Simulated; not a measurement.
The same atomization along the group B, Ga, In.

Isolated molecules relaxed with PBE0-D4/def2-TZVP; ΔE leaves out vibrations. CCSD(T)/CBS is the MP2 limit (def2-TZVPP, def2-QZVPP) plus CCSD(T) − MP2 in def2-TZVPP, frozen cores. This one scheme is used for every species, atoms too. Functionals use def2-TZVPP. B3LYP here is the variant with VWN-RPA as its local correlation; programs differ in this. Open shells (•) are unrestricted, without spin–orbit coupling. Spin–orbit coupling would lower the free atoms: a little for B, C, O; clearly for Ga; strongly for In. Elements past krypton have def2 core potentials. For Ga, In outer-core shells are correlated without core-valence functions, so the limit isn't a true one: a few kJ/mol of doubt a bond, and 10 to 20 or more in all where bonds break to atoms. Scalar relativity is left out up to krypton. Close contacts that the SMILES don't draw, and that count in the energies: O···B 1.75 Å in `BC(C)=O`.

| reaction | CCSD(T)/CBS(def2) (kJ/mol) |
| --- | --- |
| `BC(C)=O` → B• + 2 C• + 5 H• + O• | 3534 |
| `C[C](=O)[GaH2]` → Ga• + 2 C• + 5 H• + O• | 3174 |
| `C[C](=O)[InH2]` → In• + 2 C• + 5 H• + O• | ? |

(1) Fill in the missing values. (An estimate is asked.)

Largest T1 diagnostic: 0.018, for `C[C](=O)[InH2]`.

## Answers

(1) Computed: `C[C](=O)[InH2]` → In• + 2 C• + 5 H• + O•: +3069.0 kJ/mol.

For atomizations the MP2-based limit and the directly extrapolated one differ by several kJ/mol either way, and by 10 to 25 for some Ge, Se and Sn compounds, so smaller differences from it don't rank the levels.

Wall times of runs on species here (9 atoms): PBE0-D4/def2-TZVPP single point (3 runs), 2 to 7 s each; MP2/def2-QZVPP single point (3 runs), 14 to 45 s each; PBE0-D4/def2-TZVP relaxation (3 runs), 23 s to 4.1 min each; CCSD(T)/def2-TZVPP single point (3 runs), 43 s to 5.3 min each; PBE0-D4/def2-TZVP vibrational analysis (3 runs), 78 s to 5.1 min each. They ran on 2 threads of Arm Neoverse N1 or Arm Neoverse V2. The hosts were shared with other jobs. The program was a development build.
